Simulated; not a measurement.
Coupled-cluster diagnostics for OsCp(CO)2(CH2Ph) (C14H12O2Os).

Geometry of the singlet (PBE-D4/def2-SVP):

```tsv
atom	x (Å)	y (Å)	z (Å)
C1	1.631	0.689	3.262
C2	2.749	0.741	2.373
C3	2.867	-0.547	1.723
C4	1.817	-1.380	2.226
C5	1.046	-0.632	3.172
C6	1.292	1.420	-0.412
C7	-0.790	1.326	1.245
C8	-0.098	-1.093	-0.166
C9	-0.977	-0.598	-1.269
C10	-2.358	-0.378	-1.061
C11	-3.178	0.108	-2.089
C12	-2.638	0.384	-3.355
C13	-1.270	0.163	-3.582
C14	-0.453	-0.323	-2.552
O15	1.641	2.061	-1.324
O16	-1.791	1.907	1.408
Os17	0.839	0.413	1.101
H18	1.288	1.501	3.914
H19	3.414	1.599	2.223
H20	3.639	-0.842	1.003
H21	1.619	-2.414	1.918
H22	0.189	-1.002	3.746
H23	-0.677	-1.739	0.526
H24	0.740	-1.689	-0.583
H25	-2.792	-0.590	-0.072
H26	-4.250	0.271	-1.899
H27	-3.281	0.767	-4.162
H28	-0.835	0.369	-4.572
H29	0.619	-0.491	-2.741
```

In the def2 sets Os takes a core potential; there is no spin–orbit coupling. Correlated methods freeze 16 core orbitals; core or outer-core shells of Os are correlated, in sets that lack core-valence functions. Another isomer (singlet) lies 0.16 eV lower at PBE0-D4/def2-TZVP; other spin states weren't run for this one.

Question: Estimate the CCSD(T) correlation energy, the shares of MP2 and (T), T1 and the reference's ⟨S²⟩ for: charge 0, singlet, own geometry in def2-SVP; and the rough time on 2 threads of AMD EPYC 7R13 on a shared host and a share (18 GiB) of an NVIDIA H100 80GB HBM3.

Answer: 
```
                          state     basis  correlation (eV)  MP2 share (%)  (T) share (%)     T1  ⟨S²⟩ (pure)  wall time                  remarks
charge 0, singlet, own geometry  def2-SVP           -76.700           96.1            4.8  0.018  0.00 (0.00)       41 s  restricted SCF unstable
```
Customary marks for T1 are 0.02 (closed shells), 0.045 (open shells) and about 0.05 (3d metals). T1 stays under 0.02 throughout.
